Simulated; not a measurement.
Program: an electronic-structure code.

Input file:

```yaml
crystal:
  periodic: [false, false, false]
  atoms:
    - { symbol: B, position_ang: [0.223808, -0.120906, -1.287588] }
    - { symbol: "N", position_ang: [0.319888, -0.092537, 0.068005] }
    - { symbol: C, position_ang: [-0.135858, 0.096543, 1.333341] }
    - { symbol: O, position_ang: [0.472693, -0.041661, 2.356749] }
    - { symbol: H, position_ang: [1.174646, -0.431763, -1.969672] }
    - { symbol: H, position_ang: [-0.841823, 0.17382, -1.79944] }
    - { symbol: H, position_ang: [-1.213364, 0.416504, 1.298605] }
magnetization:
  spin_polarized: true
  initial_magnetization: 1
basis:
  gaussian: { orbitals: def2-SVP }
hamiltonian:
  xc: pbe0
  dispersion: d4
neb:
  order_check: false
  images: 6
  f_tol: 0.05
  max_iterations: 8
  initial_path: idpp
  climbing: false
  final_atoms:
    - { symbol: B, position_ang: [-0.02818092, -0.04857815, -1.31113397] }
    - { symbol: "N", position_ang: [-0.32808575, 0.09360137, 0.00699501] }
    - { symbol: C, position_ang: [-0.06615175, 0.07660572, 1.33905029] }
    - { symbol: O, position_ang: [-0.82091862, 0.3301253, 2.23492195] }
    - { symbol: H, position_ang: [1.10329352, -0.38364623, -1.61354405] }
    - { symbol: H, position_ang: [-0.86546698, 0.15308623, -2.16189271] }
    - { symbol: H, position_ang: [1.00550051, -0.22119424, 1.50560348] }
  optimiser: cg
```

Command:

```bash
$ dft run input.yaml --threads 1 --pin off --max-ram 2048MiB --backend cpu --events-out ev --progress --plain --runs-dir out
```

**Question.** What does the program answer?

**Answer.** The program refused the input.

```
Error: YAML parse error: error: line 34 column 14: unknown variant `cg`, expected one of quadratic_models, fire, lbfgs
  --> <input>:34:14
   |
32 |     - { symbol: H, position_ang: [-0.86546698, 0.15308623, -2.16189271] }
33 |     - { symbol: H, position_ang: [1.00550051, -0.22119424, 1.50560348] }
34 |   optimiser: cg
   |              ^ unknown variant `cg`, expected one of quadratic_models, fire, lbfgs
```

Run time: the PBE0-D4/def2-SVP path search behind this (7 atoms in its input) lasted 0.03 s of wall time on one thread of Intel Xeon at 2.7 GHz. The host was shared, and the program was a development build.
